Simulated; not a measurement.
A made-up structure of C₂H₄OSi, closed shell:

C1  (-0.168, 1.621, -0.142)
C2  (0.004, 0.328, 0.046)
O3  (0.590, -0.359, 1.119)
Si4  (0.054, -1.444, -0.061)
H5  (-0.648, 1.974, -1.044)
H6  (0.664, -2.718, -0.208)
H7  (1.100, -2.167, -0.815)
H8  (-1.096, -2.297, 0.302)
(Å)

It is relaxed with PBE-D4/def2-SVP and then PBE0-D4/def2-TZVP. Atoms count as bonded within 1.22 times the sum of their covalent radii (H–H: 0.88 Å). The end point is not checked to be a true minimum.

**Question.** Does its bonding change? (A judgement: the text doesn't fix the answer.)

**Answer.** The calculation gives: Yes. Formed: none; broken: C2–Si4.

Where it ends: The first stage lowers the energy by 5.48 eV in 11 steps. It ends as C₂H₄OSi (C#CO[SiH3]):
C1  (-0.308, 1.610, -0.316)
C2  (0.105, 0.585, 0.148)
O3  (0.560, -0.508, 0.664)
Si4  (0.257, -2.014, -0.019)
H5  (-0.670, 2.523, -0.720)
H6  (0.950, -2.963, 0.876)
H7  (0.812, -2.045, -1.392)
H8  (-1.205, -2.250, -0.045)
(Å)

For scale, one of the runs: PBE0-D4/def2-TZVP relaxation, 154 basis functions, launched by `dft run in.yaml --threads 2 --pin off --events-out ev --progress --plain --max-ram 4352MiB`. Hardware: 2 CPU threads of an Intel Xeon Platinum 8259CL, shared host. Wall time about 21 s.
